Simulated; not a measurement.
Values are calculated unless marked as measured or tabulated.
Species: Ge+. Configuration: [Ar] 3d10 4s1 4p1 5p1 (not the ground configuration). Code: a radial shooting solver on a logarithmic mesh with Libxc functionals. Model: scalar-relativistic Kohn-Sham, LDA (Slater exchange, VWN5 correlation), spin-polarised, spherical densities, point nucleus; open shells are filled with parallel spins first.

Radial electron density D(r) = 4 pi r^2 rho(r):

```
   r/bohr * D(r) (the largest magnitude, 45.3, reaches the edge; | marks zero)
 0.003291 |  *
 0.004425 |     *
 0.005997 |        *
 0.008062 |             *
  0.01084 |                     *
  0.01469 |                              *
  0.01975 |                                      *
  0.02655 |                                             *
   0.0357 |                                              *
  0.04838 |                                          *
  0.06505 |                                      *
  0.08746 |                                        *
   0.1176 |                                                  *
   0.1594 |                                                      *
   0.2143 |                                          *
   0.2881 |                            *
   0.3873 |                             *
   0.5249 |                                  *
   0.7057 |                          *
   0.9488 |            *
    1.286 |    *
    1.729 | *
    2.324 |*
    3.125 *
    4.235 *
    5.694 *
    7.656 *
    10.29 *
    13.95 *
```

D(r) has 4 maxima, at r = 0.0330, 0.148, 0.517, 5.43 bohr, and minima at 0.0694, 0.327, 4.07 bohr, inside which lie 2.08, 11.00, 30.08 electrons.

Time and hardware: the run behind this needed 0.2 s (wall time) on one thread (processor not recorded).
